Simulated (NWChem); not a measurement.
```json
[
 {"": "A", "SMILES": "C#CC1=NCS1", "formula": "C4H3NS", "geometry optimised at": "PBE-D3(BJ)/def2-SVP"},
 {"": "B", "SMILES": "Cl[Si](Cl)(Cl)O", "formula": "SiHOCl3", "geometry optimised at": "PBE0/def2-SVP"},
 {"": "C", "SMILES": "C=C/C(F)=C/F", "formula": "C4H4F2", "geometry optimised at": "PBE-D3(BJ)/def2-SVP"},
 {"": "D", "SMILES": "[CH3][Ge]([F])([F])[F]", "formula": "CH3F3Ge", "geometry optimised at": "PBE-D3(BJ)/def2-SVP"}
]
```

### Question
Rank by dipole moment, lowest first, as NWChem gives it at PBE0/cc-pVDZ. Flexible species stand in one conformer each, which need not be the lowest.

### Answer
A (0.74 D), B (1.81 D), C (2.20 D), D (3.77 D)
